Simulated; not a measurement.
Consider the substitution at a C–I bond: `C=C=C(C)I` + CH₃OH → `C=C=C(C)OC` + HI.

Calculated with an electronic-structure code (gas phase, PBE0-D4/def2-TZVP geometries, no zero-point term in ΔE). CCSD(T)/CBS adds triple-zeta CCSD(T) − MP2 to the extrapolated MP2 energy (def2 sets, frozen cores). This one scheme is used for every species. DFT in def2-TZVPP. B3LYP here is the variant with VWN-RPA as its local correlation; programs differ in this. def2 core potentials past Kr. For I outer-core shells are correlated without core-valence functions, which leaves a few kJ/mol of doubt a bond. Each species was taken in one conformer, which may not be the lowest.

| level | ΔE (kJ/mol) | difference from CCSD(T)/CBS |
| --- | --- | --- |
| PBE-D4 | 30.4 | -6.4 |
| r2SCAN-D4 | 27.1 | -9.7 |
| ωB97X-V | 21.5 | -15.3 |
| B2PLYP | 31.8 | -5.0 |
| PBE | 29.8 | -7.0 |
| r2SCAN | 27.5 | -9.3 |
| PBE0 | 28.0 | -8.8 |
| B3LYP | 27.0 | -9.8 |
| MP2/def2-TZVPP | 44.0 | 7.2 |
| SCS-MP2/def2-TZVPP | 38.9 | 2.1 |
| CCSD/def2-TZVPP | 27.6 | -9.2 |
| CCSD(T)/def2-TZVPP | 30.0 | -6.8 |
| HF/def2-QZVPP | 19.6 | -17.2 |
| HF/CBS(def2) | 19.7 | -17.1 |
| MP2/CBS(def2) | 50.8 | 14.0 |
| CCSD/CBS(def2) | 34.4 | -2.4 |
| CCSD(T)/CBS | 36.8 | 0 |

Largest T1 diagnostic among the species: 0.012.

In def2-TZVPP, CCSD(T) changes the Hartree–Fock value by +11.3 kJ/mol (the triples alone add +2.4 kJ/mol) and MP2 changes it by +25.3 kJ/mol.

CCSD(T)/CBS has its own doubt, a few kJ/mol and more with outer-core shells, so smaller differences from it don't rank the levels.

Wall-clock times of runs on species here (2 to 14 atoms): PBE-D4/def2-TZVPP single point (4 runs), 0.4 to 2.6 s each; wB97X-V/def2-TZVPP single point (4 runs), 0.9 to 8 s each; PBE0-D4/def2-TZVP relaxation (4 runs), 2 to 54 s each; CCSD(T)/def2-TZVPP single point (4 runs), 0.8 s to 9.2 min each. They ran on 2 to 4 threads of Arm Neoverse V1 or Intel Xeon Platinum 8488C (where recorded). Some hosts were shared, so the times are rough. The program was a development build.
